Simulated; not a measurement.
BMe2(trop) (C9H11BO2). The state is a singlet with charge 0. Geometry PBE-D4/def2-SVP.

```xyz
23

B     0.086   -0.977    1.621
C    -0.672   -2.384    1.779
H    -1.221   -2.684    0.861
H    -1.406   -2.344    2.611
H     0.048   -3.194    2.019
C     0.919   -0.422    2.877
H     1.408    0.555    2.673
H     1.713   -1.140    3.171
H     0.258   -0.288    3.759
O    -0.924    0.117    1.129
C    -0.613    0.530   -0.060
C    -1.371    1.518   -0.727
C    -1.158    2.057   -2.000
C    -0.156    1.775   -2.945
C     0.902    0.855   -2.833
C     1.238   -0.005   -1.783
C     0.581   -0.167   -0.544
O     1.002   -1.008    0.349
H    -2.231    1.890   -0.148
H    -1.891    2.822   -2.306
H    -0.206    2.343   -3.887
H     1.572    0.801   -3.707
H     2.122   -0.650   -1.910
```

B3LYP takes the VWN-RPA correlation. The restricted singlet is unstable towards broken spin symmetry in Hartree–Fock (as tested in another run); at HF/STO-3G, HF/6-31G, HF/def2-TZVP this wasn't settled.

**Question.** Estimate the orbital energies around the gap (eV) with HF/STO-3G, HF/6-31G, HF/def2-TZVP, r2SCAN-D4/def2-TZVP, B3LYP-D4/6-31G.

**Answer.** 
| orbital | HF/STO-3G | HF/6-31G | HF/def2-TZVP | r2SCAN-D4/def2-TZVP | B3LYP-D4/6-31G |
| --- | --- | --- | --- | --- | --- |
| HOMO−9 | -12.64 | -14.25 | -14.41 | -9.57 | -10.23 |
| HOMO−8 | -12.62 | -14.06 | -14.20 | -9.15 | -9.79 |
| HOMO−7 | -12.05 | -14.00 | -13.93 | -8.91 | -9.66 |
| HOMO−6 | -11.86 | -13.29 | -13.49 | -8.69 | -9.36 |
| HOMO−5 | -11.76 | -13.02 | -13.18 | -8.68 | -9.33 |
| HOMO−4 | -11.05 | -13.02 | -13.11 | -8.47 | -9.19 |
| HOMO−3 | -10.40 | -12.17 | -12.31 | -7.73 | -8.41 |
| HOMO−2 | -9.71 | -11.08 | -11.10 | -7.62 | -8.11 |
| HOMO−1 | -8.99 | -10.91 | -10.84 | -7.28 | -7.87 |
| HOMO | -5.84 | -8.44 | -8.51 | -5.63 | -5.99 |
| LUMO | 3.75 | 0.78 | 0.75 | -3.13 | -2.39 |
| LUMO+1 | 3.97 | 0.92 | 0.90 | -2.97 | -2.22 |
| LUMO+2 | 11.25 | 5.01 | 3.41 | 0.63 | 1.47 |
| LUMO+3 | 11.43 | 6.37 | 3.94 | 1.40 | 2.48 |
| LUMO+4 | 13.43 | 7.31 | 4.07 | 1.47 | 2.61 |
| LUMO+5 | 14.35 | 7.40 | 4.84 | 1.63 | 2.84 |

Timing: 5 timed runs behind this (inputs of 23 atoms) took 1.1 to 24 s of wall time each (median 4.4 s), on 4 threads of Arm Neoverse V1. Of these: B3LYP-D4/6-31G single point, 4.4 s; r2SCAN-D4/def2-TZVP single point, 23 s. Launch command: `dft run in.yaml --threads 4 --pin off --events-out ev --progress --plain --max-ram 6963MiB`. The times give a sense of scale, and aren't a controlled comparison. The hosts were shared, so the times are rough. The program was a development build.
